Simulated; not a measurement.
Reactions of CH5F2NOSi, SMILES `CO[Si](N)(F)F`.

Calculated with an electronic-structure code (gas phase, PBE0-D4/def2-TZVP geometries, no zero-point term in ΔE). CCSD(T)/CBS adds triple-zeta CCSD(T) − MP2 to the extrapolated MP2 energy (def2 sets, frozen cores). This one scheme is used for every species. DFT in def2-TZVPP. Triplets are unrestricted, without spin–orbit coupling. For Ge outer-core shells are correlated without core-valence functions, which leaves a few kJ/mol of doubt a bond. Scalar relativity is left out up to krypton. One conformer a species, not always the lowest.

```
                                                                             reaction  B2PLYP (kcal/mol)  ωB97X-V (kcal/mol)  CCSD(T)/CBS(def2) (kcal/mol)
                                        `CO[Si](N)(F)F` + H₂S → `CO[Si](F)(F)S` + NH₃                4.4                 3.8                           3.8
                                 `CO[Si](N)(F)F` → `[CH2]` (triplet) + `N[Si](O)(F)F`               89.3                94.6                          90.4
     `CO[Si](N)(F)F` + `C#[C][GeH2][CH3]` → `C#[C][GeH]([CH3])[CH3]` + `N[Si](O)(F)F`              -20.8               -19.8                         -22.2
            `CO[Si](N)(F)F` + `CO[Si](S)(Cl)Cl` → `CO[Si](F)(F)S[Si](Cl)(Cl)OC` + NH₃                3.7                 1.9                           1.9
`CO[Si](N)(F)F` + `[SiH3][Al]1[CH2][O]1` → `N[Si](F)(F)[SiH3]` + `C[O][Al]1[CH2][O]1`                5.9                 6.0                           6.8
                                                     `CO[Si](N)(F)F` → `N[SiH](F)OCF`               49.1                47.4                          50.4
          `CO[Si](N)(F)F` + `N[SiH](Cl)[GeH3]` → `N[Si](N)(F)F` + `CO[SiH](Cl)[GeH3]`                1.6                 1.7                           1.5
                                                     `CO[Si](N)(F)F` → F₂ + `CO[Si]N`              234.7               234.5                         238.5
                                  `CO[Si](N)(F)F` + SiH₄ → `CO[Si](N)(F)[SiH3]` + H–F               42.8                40.7                          40.3
                                    `CO[Si](N)(F)F` + CH₃NH₂ → `CN[Si](F)(F)OC` + NH₃               -0.2                -0.5                          -0.8
```

Largest T1 diagnostic: 0.017, for `[SiH3][Al]1[CH2][O]1`.

Wall times of runs on species here (2 to 17 atoms): PBE0-D4/def2-TZVPP single point (24 runs), 0.15 to 14 s each on 2 to 4 threads, plus one NVIDIA H100 GPU for 5 of the runs; wB97X-V/def2-TZVPP single point (24 runs), 0.4 to 38 s each on 2 to 4 threads, plus one NVIDIA H100 GPU for 5 of the runs; PBE0-D4/def2-TZVP relaxation (24 runs), 0.6 s to 1.8 min each on 2 to 4 threads, plus one NVIDIA H100 GPU for 6 of the runs; PBE0-D4/def2-TZVP vibrational analysis (15 runs), 1.2 s to 6.4 min each on 2 to 4 threads. They ran on various AMD EPYC and Arm Neoverse processors (where recorded). Some hosts and some GPUs were shared with other jobs. The program was a development build.
